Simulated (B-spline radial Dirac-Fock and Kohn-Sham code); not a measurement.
# Compton profile of Lr³⁰⁺

System: Lr³⁰⁺, configuration 1s2 2s2 2p6 3s2 3p6 3d10 4s2 4p6 4d10 4f14 5s2 5p6 5d5.

Input of the calculation (task.json; shells as n, l, electrons):

```json
{"items": [{
  "Z": 103,
  "q": 30,
  "cfg": [[1, 0, 2], [2, 0, 2], [2, 1, 6], [3, 0, 2], [3, 1, 6], [3, 2, 10], [4, 0, 2], [4, 1, 6], [4, 2, 10], [4, 3, 14], [5, 0, 2], [5, 1, 6], [5, 2, 5]],
  "A": 266,
  "rrms": 5.9465,
  "do": ["scatter"],
  "s": [0.0, 0.08, 0.09, 0.1, 0.12, 0.15, 0.17, 0.2, 0.24, 0.28, 0.33, 0.39, 0.46, 0.54, 0.64, 0.75, 0.89, 1.05, 1.23, 1.45, 1.71, 2.02, 2.38],
  "pz": [0, 0.1, 0.2, 0.3, 0.4, 0.5, 0.6, 0.8, 1.0, 1.2, 1.4, 1.6, 1.8, 2.0, 2.5, 3.0, 4.0, 5.0, 7.0, 10.0, 15.0, 20.0, 30.0, 40.0, 60.0, 100.0],
  "hv_scatter": [1000, 2000, 8047.8, 17479.3, 20000, 30000, 50000, 100000]
}]}
```

Launch: `python xray_run.py task.json out`

Model: the impulse approximation on relativistic Hartree-Fock (Dirac-Fock) wave functions, averaged over the configuration. Program: a radial finite-basis atomic code. pz is in atomic units of momentum; subshell profiles are per electron, for a selection of subshells; open shells are spread over both j values by their weights.

```
 pz   J total   J 2p1/2   J 3p3/2   J 4d5/2   J 5d5/2
  0     3.768    0.0105    0.0328    0.0502    0.0978
0.4     3.757    0.0105    0.0328    0.0502    0.0978
0.5     3.750    0.0105    0.0328    0.0502    0.0978
0.6     3.743    0.0105    0.0328    0.0502    0.0978
0.8     3.723    0.0105    0.0328    0.0502    0.0978
  1     3.696    0.0105    0.0328    0.0502    0.0977
1.2     3.664    0.0105    0.0328    0.0502    0.0976
1.4     3.624    0.0105    0.0328    0.0502    0.0975
1.6     3.577    0.0105    0.0328    0.0502    0.0971
1.8     3.524    0.0105    0.0328    0.0501    0.0966
  2     3.464    0.0105    0.0328    0.0501    0.0957
2.5     3.286    0.0105    0.0328    0.0501    0.0917
  3     3.079    0.0105    0.0327    0.0499    0.0843
  4     2.641    0.0105    0.0324    0.0488    0.0605
  5     2.268    0.0105    0.0319    0.0465    0.0344
  7     1.775    0.0105    0.0298    0.0368   0.00913
 10     1.217    0.0104    0.0240    0.0177   0.00690
 15    0.6308    0.0102    0.0121   0.00336   0.00167
 20    0.3689   0.00964   0.00454   0.00227  0.000597
 30    0.1535   0.00780   0.00147   0.00137  0.000416
 40   0.07601   0.00562   0.00136  0.000456  0.000145
 60   0.02569   0.00244  0.000534  4.37e-05  1.40e-05
100  0.006500  0.000459  5.15e-05    < 1e-6    < 1e-6
```

J(0) = 3.768. The 5p3/2 subshell gives the largest part, 13 %.

Mean momentum ⟨p⟩ by subshell (a.u.): 1s1/2 142, 2s1/2 50.0, 2p1/2 64.2, 2p3/2 47.3, 3s1/2 24.2, 3p1/2 28.7, 3p3/2 23.6, 3d3/2 28.4, 3d5/2 27.0, 4s1/2 13.1, 4p1/2 14.8, 4p3/2 12.8, 4d3/2 14.4, 4d5/2 13.9, 4f5/2 15.5, 4f7/2 15.2, 5s1/2 7.37, 5p1/2 8.02, 5p3/2 7.22, 5d3/2 7.80, 5d5/2 7.58.
